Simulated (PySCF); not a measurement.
The aim was a calculation of C2H7F2NSi (SMILES CN[Si](C)(F)F), singlet, at a GFN2-xTB geometry with PBE0/6-31G in PySCF.

The PySCF input:
```python
from pyscf import gto, scf, dft

mol = gto.Mole()
mol.atom = '''
    C    -2.02877483   -1.15631481   -0.59045311
    N    -1.12269342   -0.04389689   -0.77545399
    Si    0.32703403    0.20540798    0.08485809
    C     1.72799337   -1.05597107   -0.00759350
    F     0.83739770    1.65030676   -0.38661483
    F    -0.05509926    0.41769281    1.62911870
    H    -1.78795461   -2.00236491   -1.24278265
    H    -1.97164159   -1.48836908    0.44310654
    H    -3.05151609   -0.83838918   -0.79676130
    H    -1.21420347    0.38029210   -1.68532957
    H     1.39083638   -2.04763903    0.28119223
    H     2.13668298   -1.12832790   -1.01152535
    H     2.54217667   -0.78191620    0.65800958
'''
mol.basis = '6-31g'
mol.verbose = 3
mol.build()

mf = dft.RKS(mol)
mf = mf.define_xc_('0.25*HF + 0.75*PBE, PBE', xctype='GGA')
mf.kernel()
```

What the program printed (banner, timings and long lists left out):

```
converged SCF energy = -608.942018957262
```

### Question
Diagnose this run.

### Answer
The hybrid was given through define_xc_ with an HF term. The run ends without an error, but the exact-exchange term is dropped: -608.94202 Eh against -623.88116 Eh for the correct input. Mend: mf.xc = 'pbe0'.
```diff
 mf = dft.RKS(mol)
-mf = mf.define_xc_('0.25*HF + 0.75*PBE, PBE', xctype='GGA')
+mf.xc = 'pbe0'
 mf.kernel()
```
